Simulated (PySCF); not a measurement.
Wall times of GIAO shielding runs at PBE0/pcSseg-1 with PySCF 2.14.0 with density-fitted response routines (density fitting, gas phase, population analyses included), each on 1 thread of an Arm Neoverse N1, shared host:

```tsv
SMILES	atoms	basis functions	SCF cycles	wall time (s)
[SiH3]O/C=C/Cl	10	124	14	18
C#C[SiH2]/C=C\C	14	149	14	29
CC1=CC=C[SiH2]1	14	149	13	29
C=N[SiH2][SiH2]O[SiH3]	15	168	14	52
C=C/C=C\B(C)C	18	174	14	37
CS[Si@@H](O)O[C@H]1[SiH2][C@@H]1C	21	234	14	85
C[SiH2]CS[Si@@H](O)C(C)=O	21	234	15	130
C=C([Si@@H](O)C[SiH3])[S@@](C)=O	21	234	15	88
C[Si@@H](/C=C/[S@](C)=O)O[SiH3]	21	234	15	93
[SiH3]C[SiH2]O[Si@@H]1C=C[SiH2]N1	22	246	14	120
C#C[C@@H](Cl)[SiH2][Si@H](CCl)OC	20	248	14	120
CCC[Si@@H](NC)[C@H]1C[C@@H]1F	26	257	12	150
CCC[Si@@H](NC)[C@@H]1C[C@H]1F	26	257	12	150
```

Task: How does the time grow with the number of basis functions N?

Result: A log–log fit gives t ∝ N^2.8 over this range; fixed costs weigh on the small cases, and a shared host adds scatter.

Task: Estimate size and time for `B/C(=C\C)C(=C)C`, `CS[Si@@H]([SiH3])NC(C)C`, `C#CCCO[SiH2]O[SiH3]`, `F[Si@@H]1CCC(=S)C1`.

Result: B/C(=C\C)C(=C)C: 174 functions, 55 s measured (the fit gives 45 s); CS[Si@@H]([SiH3])NC(C)C: 232 functions, 2.1 min measured (the fit gives 100 s); C#CCCO[SiH2]O[SiH3]: 200 functions, 83 s measured (the fit gives 67 s); F[Si@@H]1CCC(=S)C1: 168 functions, 46 s measured (the fit gives 41 s).
